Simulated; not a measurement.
Starting geometry of a relaxation: C2H8GaN (intended: SMILES C[N](C)[GaH2]), torsions set: H5-C1-N2-Ga4 = -120 deg, Ga4-N2-C3-H8 = -120 deg, C1-N2-Ga4-H11 = -60 deg.

```xyz
12

C     -0.7561     0.7960    -0.7043
N     -0.3797    -0.5173    -0.1926
C      0.9374    -0.8189    -0.7590
Ga    -0.2420    -0.4187     1.7627
H     -1.7036     0.7589    -1.2488
H     -0.8676     1.4999     0.1549
H      0.0337     1.1593    -1.4101
H      1.2757    -0.0371    -1.4351
H      0.8810    -1.8177    -1.2453
H      1.6252    -0.8687     0.1269
H      0.8284     0.6148     2.3661
H     -1.6325    -0.3505     2.5847
```
Charge 0, spin multiplicity 1.

Calculation: PBE0/def2-TZVP, restricted as run.

After 16 energy evaluations the energy has fallen by 1.73 eV and the intended bonds are there. The end point (C2v): minimum. The set torsions now read -120, -120, 180°.

Final geometry:
```xyz
12

C     -0.9363     0.6911    -0.7810
N     -0.0052    -0.0014     0.0723
C      1.0457    -0.6570    -0.6629
Ga    -0.1433    -0.0450     1.8880
H     -1.4247     0.0043    -1.4880
H     -1.7169     1.1749    -0.1905
H     -0.4361     1.4666    -1.3796
H      1.6319     0.0603    -1.2562
H      0.6438    -1.4024    -1.3649
H      1.7308    -1.1701     0.0149
H      0.9626    -0.8490     2.6430
H     -1.3522     0.7277     2.5050
```

Bonds are judged by distance (1.2 times the sum of covalent radii, 1.32 for bridging hydrogen, 1.5 where pieces are held stiffly; atoms across a flat four-ring of two O, N, S or halogen bridges, and doubly bridged s-block atoms, are not joined).
